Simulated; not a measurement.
Results of a calculation; reference values are marked as such.
U66+, configuration [Ar] 3d8. Code: a radial shooting solver on a logarithmic mesh with Libxc functionals. Model: non-relativistic Kohn-Sham, LB94 model potential, spin-polarised, spherical densities, point nucleus; open shells are filled with parallel spins first (spin-orbit coupling, left out, can overturn this in heavy ions); relativity is left out, which matters for an element this heavy.

Normalised radial functions P(r) = r R(r), r in bohr:

r          3s down    4s up  4s down
0.0009887   0.2644   0.1631   0.1630
0.001257    0.3276   0.2022   0.2020
0.001585    0.4004   0.2471   0.2468
0.002015    0.4883   0.3013   0.3010
0.002562    0.5884   0.3630   0.3627
0.00323     0.6941   0.4281   0.4277
0.004107    0.8067   0.4973   0.4969
0.005221    0.9113   0.5615   0.5610
0.006584    0.9877   0.6079   0.6074
0.00837     1.0153   0.6236   0.6230
0.01064     0.9558   0.5846   0.5841
0.01342     0.7783   0.4717   0.4713
0.01706     0.4379   0.2570   0.2567
0.02169    -0.0695  -0.0610  -0.0609
0.02735    -0.6738  -0.4354  -0.4350
0.03477    -1.2866  -0.8042  -0.8035
0.0442     -1.6622  -1.0028  -1.0019
0.05574    -1.5463  -0.8655  -0.8646
0.07085    -0.7625  -0.2878  -0.2873
0.08936     0.5340   0.5653   0.5652
0.1136      1.9559   1.3063   1.3056
0.1444      2.7885   1.2932   1.2936
0.1821      2.6540   0.2958   0.2986
0.2315      1.7724  -1.2385  -1.2344
0.2943      0.8033  -2.1740  -2.1722
0.3712      0.2421  -1.9143  -1.9157
0.4718      0.0404  -0.9824  -0.9847
0.5998      0.0034  -0.2831  -0.2842
0.7564      0.0001  -0.0447  -0.0449
0.9616      0.0000  -0.0029  -0.0030

3s down: eigenvalue -8405.7 eV, 2 radial nodes at r = 0.0211, 0.0818 bohr, <r> = 0.166 bohr, 90 % of the charge inside 0.240 bohr. 4s up (empty): eigenvalue -4448.6 eV, 3 radial nodes at r = 0.0208, 0.0770, 0.191 bohr, <r> = 0.310 bohr, 90 % of the charge inside 0.435 bohr. 4s down (empty): eigenvalue -4444.4 eV, 3 radial nodes at r = 0.0208, 0.0770, 0.191 bohr, <r> = 0.310 bohr, 90 % of the charge inside 0.435 bohr.

Timing: the calculation behind this needed 0.12 s of wall time on one thread (processor not recorded).
